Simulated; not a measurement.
One change: `C=[N][AlH][NH2]` becomes `C=[N][AlH][SiH2]Br`.

PBE0-D4/def2-TZVP geometries, multiplicity 1. Each molecule was computed in one conformer, which needn't be the lowest.

Scalar relativity is left out up to krypton.

```csv
property,`C=[N][AlH][NH2]`
size of the dipole moment (ωB97M-V/def2-TZVPP) / D,1.25
HOMO–LUMO gap (ωB97M-V/def2-TZVPP) / eV,10.04
size of the dipole moment (PBE/def2-TZVPP) / D,1.26
HOMO energy (B3LYP/def2-TZVPP) / eV,-6.15
LUMO energy (PBE/def2-TZVPP) / eV,-1.94
HOMO energy (PBE/def2-TZVPP) / eV,-5.06
```

Q: What does the change do to each property? (Estimate.)

A: the program gave:
| property | `C=[N][AlH][SiH2]Br` | shift |
| --- | --- | --- |
| size of the dipole moment (ωB97M-V/def2-TZVPP) / D | 1.83 | 0.58 |
| HOMO–LUMO gap (ωB97M-V/def2-TZVPP) / eV | 9.52 | -0.52 |
| size of the dipole moment (PBE/def2-TZVPP) / D | 1.71 | 0.45 |
| HOMO energy (B3LYP/def2-TZVPP) / eV | -6.78 | -0.63 |
| LUMO energy (PBE/def2-TZVPP) / eV | -2.30 | -0.36 |
| HOMO energy (PBE/def2-TZVPP) / eV | -5.77 | -0.71 |

The zero-point energy changes by -17.6 kJ/mol with +3 modes. Dipoles are sizes alone; their direction can turn.

B3LYP here is the variant with VWN-RPA as its local correlation; programs differ in this.

Spin–orbit coupling is left out; it splits and shifts lone-pair levels of the heavy atoms by tenths of an eV.

Positive LUMOs are unbound, so they and the gaps depend on the basis.

Wall-clock times of runs on species here (9 to 10 atoms): PBE0-D4/def2-TZVPP single point (2 runs), 2.9 to 4.8 s each; B97M-V/def2-TZVPP single point (2 runs), 10 to 14 s each; PBE0-D4/def2-TZVP relaxation (2 runs), 24 to 79 s each; PBE0-D4/def2-TZVP vibrational analysis (2 runs), 2 to 3.6 min each. They ran on 2 to 4 threads of Arm Neoverse V1 (where recorded). Some hosts were shared with other jobs. The program was a development build.
